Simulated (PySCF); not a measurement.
This PySCF input asks for the NMR shieldings of SMILES B[C@]12C[C@](B(F)F)(C1)C2, C$_{5}$H$_{8}$B$_{2}$F$_{2}$; the geometry comes from GFN2-xTB.

```python
import basis_set_exchange as bse
import numpy as np
from pyscf import gto, dft
from pyscf.prop import nmr

atoms = """
B    -2.489533    0.441528    0.231135
C    -0.968880    0.134748    0.290327
C     0.166315    1.141690    0.633489
C     0.915827   -0.172939    0.295184
B     2.462371   -0.404816    0.280375
F     3.069734   -1.309773    1.023953
F     3.284882    0.291311   -0.482246
C    -0.061070   -0.275815   -0.904667
C    -0.169049   -0.896535    1.122787
H    -2.869716    1.282517   -0.486237
H    -3.248382   -0.154805    0.889395
H     0.217313    1.467902    1.670257
H     0.310858    1.977178   -0.047203
H    -0.222694   -1.274114   -1.306208
H     0.066039    0.450972   -1.703365
H    -0.332204   -1.946801    0.891488
H    -0.138807   -0.740219    2.198799
"""
names = dict.fromkeys(["B", "C", "F", "H"], "pcSseg-1")
basis = {el: gto.basis.parse(bse.get_basis(n, elements=[el], fmt="nwchem")) for el, n in names.items()}
mol = gto.M(atom=atoms, basis=basis, charge=0, verbose=0)
mf = dft.RKS(mol, xc="PBE0")
mf.grids.level = 2
mf.grids.alignment = dft.numint.BLKSIZE   # the property module wants whole blocks of grid points
mf.conv_tol = 1e-9
mf.kernel()

calc = nmr.RKS(mf)   # GIAO
C = mf.mo_coeff
Co = C[:, mf.mo_occ > 0]
resp = mf.gen_response(singlet=True, hermi=2)
def vind(x):   # induced exchange potential for any number of trial vectors
    d = np.einsum("pi,xij,qj->xpq", C, 2 * x.reshape(-1, C.shape[1], Co.shape[1]), Co, optimize=True)
    return np.einsum("xpq,pi,qj->xij", resp(d - d.transpose(0, 2, 1)), C, Co, optimize=True).ravel()
mo1, _ = nmr.rhf.solve_mo1(calc, with_cphf=vind)
sigma = calc.kernel(mo1)
for i, s in enumerate(sigma):   # ppm
    print("%2d %-2s %9.2f" % (i, mol.atom_pure_symbol(i), np.trace(s) / 3))
```

Task: Give the expected output.

Result: 
```
 0 B      14.32
 1 C     138.90
 2 C     129.08
 3 C     154.99
 4 B      76.89
 5 F     243.81
 6 F     248.81
 7 C     129.09
 8 C     134.96
 9 H      24.26
10 H      24.14
11 H      29.67
12 H      29.35
13 H      29.67
14 H      29.35
15 H      29.66
16 H      29.67
```

These numbers come from an equivalent density-fitted implementation of the same equations, which agrees with the script to about 0.01 ppm for H and up to a few tenths of a ppm for heavy atoms, so last digits may differ.

Size and cost of the density-fitted run: 193 basis functions, 54 s wall time on 1 thread of an Arm Neoverse N1, shared host; peak memory 0.89 GiB.
